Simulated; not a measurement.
```yaml
crystal:
  periodic: [false, false, false]
  atoms:
    - {symbol: C, position_ang: [-2.668505, 4.991843, 0.019705]}
    - {symbol: C, position_ang: [-1.516745, 4.038369, 0.034212]}
    - {symbol: C, position_ang: [-0.163519, 4.316135, -0.051051]}
    - {symbol: C, position_ang: [0.513948, 5.641760, -0.189915]}
    - {symbol: C, position_ang: [0.526851, 3.039798, 0.016403]}
    - {symbol: C, position_ang: [1.910974, 2.877237, 0.006754]}
    - {symbol: C, position_ang: [2.592766, 1.652574, 0.044489]}
    - {symbol: N, position_ang: [1.995446, 0.404978, 0.099953]}
    - {symbol: C, position_ang: [3.030143, -0.514152, 0.053970]}
    - {symbol: C, position_ang: [2.877625, -1.907707, 0.015642]}
    - {symbol: C, position_ang: [1.666216, -2.596617, 0.018396]}
    - {symbol: N, position_ang: [0.424488, -1.995825, 0.136327]}
    - {symbol: C, position_ang: [-0.503528, -3.024683, 0.123368]}
    - {symbol: C, position_ang: [-1.892799, -2.863273, 0.097434]}
    - {symbol: C, position_ang: [-2.599801, -1.653698, 0.060117]}
    - {symbol: N, position_ang: [-2.012324, -0.405500, 0.138468]}
    - {symbol: C, position_ang: [-3.038858, 0.515628, 0.051667]}
    - {symbol: C, position_ang: [-2.856800, 1.904432, 0.089197]}
    - {symbol: C, position_ang: [-1.638610, 2.591286, 0.121180]}
    - {symbol: N, position_ang: [-0.383412, 2.003365, 0.131761]}
    - {symbol: C, position_ang: [-4.311320, -0.162116, -0.078976]}
    - {symbol: C, position_ang: [-5.637497, 0.521213, -0.185951]}
    - {symbol: C, position_ang: [-4.035655, -1.525142, -0.072686]}
    - {symbol: C, position_ang: [-4.992144, -2.671639, -0.161476]}
    - {symbol: C, position_ang: [0.170502, -4.310473, 0.030436]}
    - {symbol: C, position_ang: [-0.521422, -5.635776, 0.006633]}
    - {symbol: C, position_ang: [1.525561, -4.040450, -0.054811]}
    - {symbol: C, position_ang: [2.664992, -4.999363, -0.188720]}
    - {symbol: C, position_ang: [4.309690, 0.164139, -0.007721]}
    - {symbol: C, position_ang: [5.637179, -0.520455, -0.085733]}
    - {symbol: C, position_ang: [4.035178, 1.523560, -0.015514]}
    - {symbol: C, position_ang: [4.992773, 2.669351, -0.099617]}
    - {symbol: H, position_ang: [-2.328365, 6.041757, -0.064469]}
    - {symbol: H, position_ang: [-3.354248, 4.796376, -0.832073]}
    - {symbol: H, position_ang: [-3.276773, 4.911669, 0.945384]}
    - {symbol: H, position_ang: [1.232763, 5.823219, 0.637012]}
    - {symbol: H, position_ang: [1.091600, 5.708294, -1.136299]}
    - {symbol: H, position_ang: [-0.213698, 6.475742, -0.185478]}
    - {symbol: H, position_ang: [2.523907, 3.787718, -0.042736]}
    - {symbol: H, position_ang: [3.796771, -2.508027, -0.030583]}
    - {symbol: H, position_ang: [-2.491209, -3.783781, 0.043355]}
    - {symbol: H, position_ang: [-3.765135, 2.521414, 0.039503]}
    - {symbol: H, position_ang: [-6.471876, -0.206236, -0.201171]}
    - {symbol: H, position_ang: [-5.814692, 1.210109, 0.666776]}
    - {symbol: H, position_ang: [-5.712714, 1.131255, -1.111803]}
    - {symbol: H, position_ang: [-6.037671, -2.324053, -0.267561]}
    - {symbol: H, position_ang: [-4.770593, -3.326276, -1.030920]}
    - {symbol: H, position_ang: [-4.947049, -3.314340, 0.743401]}
    - {symbol: H, position_ang: [0.201056, -6.472955, -0.042903]}
    - {symbol: H, position_ang: [-1.199302, -5.730383, -0.868806]}
    - {symbol: H, position_ang: [-1.145332, -5.787660, 0.912533]}
    - {symbol: H, position_ang: [3.272329, -4.788778, -1.094288]}
    - {symbol: H, position_ang: [3.354658, -4.939494, 0.680498]}
    - {symbol: H, position_ang: [2.312793, -6.046385, -0.260498]}
    - {symbol: H, position_ang: [5.732948, -1.128257, -1.010718]}
    - {symbol: H, position_ang: [5.793732, -1.211144, 0.769396]}
    - {symbol: H, position_ang: [6.471774, 0.206615, -0.081298]}
    - {symbol: H, position_ang: [4.897095, 3.349180, 0.773399]}
    - {symbol: H, position_ang: [6.042951, 2.321532, -0.135164]}
    - {symbol: H, position_ang: [4.817458, 3.285927, -1.006626]}
    - {symbol: Mo, position_ang: [-0.022470, -0.005509, 0.722923]}
    - {symbol: O, position_ang: [-0.134998, -0.034126, 2.396371]}
basis:
  gaussian: {orbitals: STO-3G}
hamiltonian: {xc: {name: rPW86-PBE}}
accuracy: high
scf: {lower_state_search: full}
output: {forces: true}
```

```sh
$ dft run in.yaml --threads 2 --pin off --events-out ev --progress --plain --max-ram 22528MiB --backend cuda --devices 0, --max-vram 18GiB
```

It prints (some lines left out):

```
Functional definition: rPW86-PBE
5807 factors; integrals over basis functions are off by at most 5.6e-8 eV
mean field evaluation 1: about -144287.3757 eV, gradient 7.1e1 eV
mean field evaluation 2: about -144286.3881 eV, gradient 7.1e1 eV
mean field evaluation 4: about -144268.2535 eV, gradient 1.3e2 eV
mean field evaluation 8: about -144300.1832 eV, gradient 3.0e1 eV
mean field evaluation 16: about -144304.2161 eV, gradient 1.8e-1 eV
mean field evaluation 32: about -144304.1856 eV, gradient 1.6e0 eV
mean field evaluation 64: about -144304.0542 eV, gradient 1.7e0 eV
mean field evaluation 96: about -144303.8805 eV, gradient 1.1e0 eV
mean field evaluation 128: about -143629.9700 eV, gradient 3.4e2 eV
mean field -144304.21779774 eV, -5303.0821911552 hartree, gradient 6.5e-8 eV, S^2 0.000000; 9 other end points of the search recorded, 0 dependent functions left out
reference -144304.21782499 eV, -5303.0821921563 hartree; 137, 137 occupied and 83, 83 virtual orbitals, 5807 factors
Total energy: -144304.21782499 eV, -5303.0821921563 hartree
Atom 0 force    -1.010402     0.799719    -0.027951 eV/Å
Atom 1 force     0.544595     0.342546    -0.047133 eV/Å
Atom 2 force    -0.656640     0.120549     0.012831 eV/Å
Atom 3 force     0.609894     1.127986    -0.121750 eV/Å
Atom 4 force     1.653510     1.051993    -0.274766 eV/Å
Atom 5 force     0.100570     0.922517     0.014029 eV/Å
Atom 6 force     0.834205     1.416037    -0.037895 eV/Å
Atom 7 force    -3.367699    -0.670448     0.378935 eV/Å
Atom 8 force     1.338162    -0.996861    -0.014297 eV/Å
Atom 9 force     0.438591    -0.795585     0.017607 eV/Å
Atom 10 force     1.950658    -0.343279    -0.258703 eV/Å
Atom 11 force    -0.596275     3.612174     0.485021 eV/Å
Atom 12 force    -1.677845    -1.035444     0.245336 eV/Å
Atom 13 force    -0.061329    -0.909512    -0.010793 eV/Å
Atom 14 force    -0.861654    -1.504233     0.023288 eV/Å
Atom 15 force     3.342454     0.668389     0.417584 eV/Å
Atom 16 force    -1.393003     1.057123    -0.010183 eV/Å
Atom 17 force    -0.387152     0.809054     0.002806 eV/Å
Atom 18 force    -1.964942     0.316265     0.249784 eV/Å
Atom 19 force     0.870732    -3.561062     0.491599 eV/Å
Atom 20 force     0.112795    -0.225487    -0.028725 eV/Å
Atom 21 force    -1.118884     0.614261    -0.082188 eV/Å
Atom 22 force     0.008149     0.253909    -0.039787 eV/Å
Atom 23 force    -0.783179    -0.992443    -0.067352 eV/Å
Atom 24 force     0.644551    -0.108465    -0.053319 eV/Å
Atom 25 force    -0.622873    -1.132536    -0.032627 eV/Å
Atom 26 force    -0.561295    -0.356251     0.012334 eV/Å
Atom 27 force     1.006855    -0.807848    -0.119614 eV/Å
Atom 28 force    -0.113672     0.199026     0.017184 eV/Å
Atom 29 force     1.110033    -0.611517    -0.084413 eV/Å
Atom 30 force    -0.017078    -0.231131     0.022823 eV/Å
Atom 31 force     0.780819     0.992661    -0.088905 eV/Å
Atom 32 force     0.063793    -0.032727     0.004184 eV/Å
Atom 33 force     0.025498    -0.027965    -0.008425 eV/Å
Atom 34 force     0.017246    -0.022395     0.015934 eV/Å
Atom 35 force    -0.008755    -0.032625     0.015097 eV/Å
Atom 36 force    -0.010524    -0.027655    -0.010511 eV/Å
Atom 37 force    -0.046597    -0.054712     0.001792 eV/Å
Atom 38 force     0.070079     0.099413     0.024483 eV/Å
Atom 39 force     0.105262    -0.064711     0.014460 eV/Å
Atom 40 force    -0.065802    -0.100314    -0.045854 eV/Å
Atom 41 force    -0.104481     0.069064    -0.054898 eV/Å
Atom 42 force     0.059800    -0.042359    -0.001522 eV/Å
Atom 43 force     0.025742    -0.007623     0.011277 eV/Å
Atom 44 force     0.025683    -0.011048    -0.002124 eV/Å
Atom 45 force     0.033041     0.063781     0.003914 eV/Å
Atom 46 force     0.021910     0.016560    -0.010383 eV/Å
Atom 47 force     0.017092     0.010499     0.011611 eV/Å
Atom 48 force     0.044476     0.057797    -0.000417 eV/Å
Atom 49 force     0.015133     0.034858    -0.001522 eV/Å
Atom 50 force     0.008923     0.029513     0.015681 eV/Å
Atom 51 force    -0.025469     0.021687    -0.006526 eV/Å
Atom 52 force    -0.023748     0.024612     0.005940 eV/Å
Atom 53 force    -0.061067     0.039443     0.007355 eV/Å
Atom 54 force    -0.020480     0.007057    -0.009145 eV/Å
Atom 55 force    -0.022795     0.002859     0.016547 eV/Å
Atom 56 force    -0.053812     0.044772     0.002039 eV/Å
Atom 57 force    -0.018217    -0.011652     0.014836 eV/Å
Atom 58 force    -0.031185    -0.061858     0.005788 eV/Å
Atom 59 force    -0.015978    -0.014353    -0.012101 eV/Å
Atom 60 force    -0.192992    -0.043083     0.890595 eV/Å
Atom 61 force     0.015572     0.011056    -1.888866 eV/Å
Dipole moment:    -0.001808    -0.001106    -0.100594 e Å
```

It took 55 s on 2 threads of AMD EPYC 7R13 on a shared host and a share (18 GiB) of an NVIDIA H100 80GB HBM3, peak host memory 2 GiB.
